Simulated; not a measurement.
Problem. The mean radii <r> (bohr) of the occupied orbitals of an atom or ion are listed with their occupations. All-electron calculation, scalar-relativistic Kohn-Sham, PBE, spin-unpolarised, spherical densities, finite nucleus; Fermi nuclear charge, rms radius of each element as measured or else 0.836 A^(1/3) + 0.57 fm. Program: a radial shooting solver on a logarithmic mesh with Libxc functionals.

orbital  occ.       <r>
1s          2  0.009982
2s          2   0.04190
2p          6   0.04205
3s          2    0.1093
3p          6    0.1187
3d         10    0.1095
4s          2    0.2332
4p          6    0.2612
4d         10    0.2697
4f         14    0.2564
5s          2    0.4614
5p          6    0.5331
5d         10    0.6026
6s          2    0.9511
5f         14    0.7300
6p          6     1.199
6d         10     1.798
7d          1     10.49

Name the element and its charge.

Solution. Z = 111, roentgenium, charge 0: Rg in [Rn] 5f14 6d10 7d1. The 1s radius gives Z: for a bare nucleus <r> = (2 gamma + 1)/(2Z) with gamma = sqrt(1 - (Z/c)^2), 0.009788 bohr for Z = 111, and screening makes it slightly larger (0.009982 here). The occupations add up to 111, and the charge is Z minus that.

The run behind this needed 0.27 s of wall time on one thread (processor not recorded).
